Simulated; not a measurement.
Species: Al2+. Configuration: [He] 2s1.75 2p6 3s1.25 (fractional occupations, a model configuration).

All-electron calculation, scalar-relativistic Kohn-Sham, exchange-only r2SCAN, spin-polarised, spherical densities, finite nucleus; open shells are filled with parallel spins first; meta-GGA in the generalised Kohn-Sham scheme; Fermi nuclear charge, rms radius 3.061 fm. Program: a radial shooting solver on a logarithmic mesh with Libxc functionals.

Energy parts (eV):
total: -6543.571
kinetic: 6566.248
electron-nucleus: -15418.805
Hartree: 2784.118
exchange: -475.131

Orbitals (lengths in bohr, moments of r in powers of bohr; <r^-3> diverges for s and p1/2; r(max) is where P^2 peaks):
orbital,occ.,eigenvalue (eV),r(max),<1/r>,<r^-3>,<r>
1s up,1,-1548.481,0.07836,12.64,-,0.1201
1s down,1,-1547.948,0.07838,12.63,-,0.1201
2s up,1,-136.4046,0.4935,2.371,-,0.6174
2s down,0.75,-135.2612,0.4942,2.366,-,0.6185
2p up,3,-95.8182,0.4271,2.235,36.57,0.5929
2p down,3,-94.7270,0.4271,2.234,36.59,0.5929
3s up,1,-25.0063,1.894,0.6151,-,2.178
3s down,0.25,-22.1781,1.929,0.5976,-,2.248

The highest occupied level is 3s down at -22.178 eV. The density falls to 0.001 e/bohr^3 at r = 3.47 bohr.

Timing: the calculation behind this took 0.12 s of wall time on one thread (processor not recorded).
